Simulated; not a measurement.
Ge(OH)Cl3 (GeCl₃OH). The state is a singlet with charge 0. Geometry relaxed at PBE0-D4/def2-SVP.

```xyz
6

Ge   -0.135    0.244   -0.163
O     1.204   -0.616    0.557
H     0.940   -1.440    0.985
Cl   -1.584    0.779    1.309
Cl   -1.109   -0.950   -1.639
Cl    0.685    1.984   -1.049
```

(1) Estimate the harmonic wavenumbers at RKS PBE0-D4/def2-SVP (unscaled). Is this a minimum?

Results:

(1) 95, 137, 157, 173, 215, 231, 409, 460, 472, 757, 907, 3884 cm⁻¹. Yes, no mode is imaginary beyond noise. Zero-point energy 47.2 kJ/mol. Hardware: 4 threads of Intel Xeon on a shared host. Wall time 2.4 min.
